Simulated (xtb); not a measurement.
xtb input:

```bash
xtb mol.xyz --gfn 2 --ohess tight --chrg 0 --uhf 1
```
mol.xyz:
```
4

Ge    -0.15187244    -0.22091582    -0.24932104
H      0.42311851    -1.08231349     0.82971672
H     -1.22636844     0.69933084     0.32948911
H      0.95695621     0.61345371    -0.84064735
```

### Question
Predict the final energy.

### Answer
-3.38989 Eh (GFN2-xTB).
